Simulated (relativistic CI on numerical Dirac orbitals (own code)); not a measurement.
## Es²⁺: 5f valence photoemission

Computed with this model: Dirac-Coulomb-Breit CI, KLI orbitals optimised for each configuration, model QED (radiative potential, 1s self-energy scaled to tabulated hydrogen-like ionisation energies), valence Slater integrals scaled by 0.7, multiplet model of photoemission in the sudden approximation; configurations [Rn] 5f11 → [Rn] 5f10; 300 K; Lorentzian 0.2 eV and Gaussian 0.3 eV FWHM. Energies are those of the free ion, without screening or charge transfer. The energies are binding energies and can lie tens of eV above those of solids. S is read from ⟨S²⟩ = S(S + 1).

Field parameters in Wybourne normalisation; cubic f-shell fields have B⁴₄ = √(5/14) B⁴₀ and B⁶₄ = −√(7/2) B⁶₀. The field is a parameter set, without covalency.

free ion: ground-state S = 1.41, centroid 22.86 eV. Peaks (eV, height): 20.9 (100), 22.3 (63), 23.2 (66), 23.8 (84), 24.3 (67).

Oh, B40 = 1170, B60 = 1180 cm⁻¹: ground-state S = 1.42, centroid 22.87 eV. Peaks (eV, height): 20.9 (100), 22.3 (63), 23.2 (69), 23.9 (81), 24.4 (61).

Strongest unbroadened transitions for free ion:

| Energy (eV) | Relative strength |
| --- | --- |
| 20.87 | 100.0 |
| 22.05 | 23.3 |
| 22.22 | 25.6 |
| 22.42 | 33.2 |
| 22.85 | 14.3 |
| 23.02 | 4.4 |
| 23.11 | 36.9 |
| 23.17 | 5.4 |
| 23.40 | 29.4 |
| 23.46 | 1.9 |
| 23.81 | 20.5 |
| 23.82 | 47.1 |
| 23.99 | 9.3 |
| 24.35 | 51.9 |
| 24.37 | 6.6 |
| 24.95 | 3.1 |
| 25.09 | 2.6 |
| 25.59 | 2.3 |
